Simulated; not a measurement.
Reactions of `FCO[SiH2]F`.

Calculated with an electronic-structure code (gas phase, PBE0-D4/def2-TZVP geometries, no zero-point term in ΔE). CBS: MP2 limit from def2 TZ/QZ plus the TZ coupled-cluster correction, frozen cores. This one scheme is used for every species. Functionals use def2-TZVPP. Elements past krypton have def2 core potentials. For Br, I, Se outer-core shells are correlated without core-valence functions, which leaves a few kJ/mol of doubt a bond. Scalar relativity is left out up to krypton. One conformer a species, not always the lowest.

```csv
reaction,ωB97M-V (eV),ωB97X-V (eV)
`FCO[SiH2]F` + H₂Se → `FCO[SiH2][SeH]` + H–F,0.85,0.86
`FCO[SiH2]F` → `OC[SiH](F)F`,-0.78,-0.72
`FCO[SiH2]F` + `O=C[SiH2][SiH3]` → `O=C[SiH2]F` + `FCO[SiH2][SiH3]`,0.32,0.31
`FCO[SiH2]F` → `[CH]F` + `O[SiH2]F`,3.59,3.70
`FCO[SiH2]F` + `O[SiH2]OBF` → `O[SiH2]O[SiH2]F` + `FBOCF`,-0.16,-0.16
`FCO[SiH2]F` + H₂ → `FCO[SiH3]` + H–F,1.39,1.37
`FCO[SiH2]F` + HBr → `FCO[SiH2]Br` + H–F,0.50,0.51
`FCO[SiH2]F` + HI → `F[SiH2]OCI` + H–F,0.00,0.04
`FCO[SiH2]F` + `O[SiH2]F` → `O[SiH](F)[SiH2]F` + `OCF`,1.34,1.27
`FCO[SiH2]F` + `SS` → `FCSS` + `O[SiH2]F`,-0.25,-0.22
```

Question: Give the CCSD(T)/CBS values in the same order. (Best estimate.)

Answer: the program gave: 0.78, -0.82, 0.33, 3.57, -0.18, 1.36, 0.45, -0.20, 1.33, -0.29 eV.

Largest T1 diagnostic: 0.018, for `[CH]F`.

Wall times of runs on species here (2 to 12 atoms): PBE0-D4/def2-TZVPP single point (23 runs), 0.05 to 4.8 s each; CCSD(T)/def2-TZVPP single point (23 runs), 0.1 s to 3.6 min each. They ran on 2 to 4 threads of various AMD EPYC, Arm Neoverse and Intel Xeon processors (where recorded). Some hosts were shared, and the program was a development build.
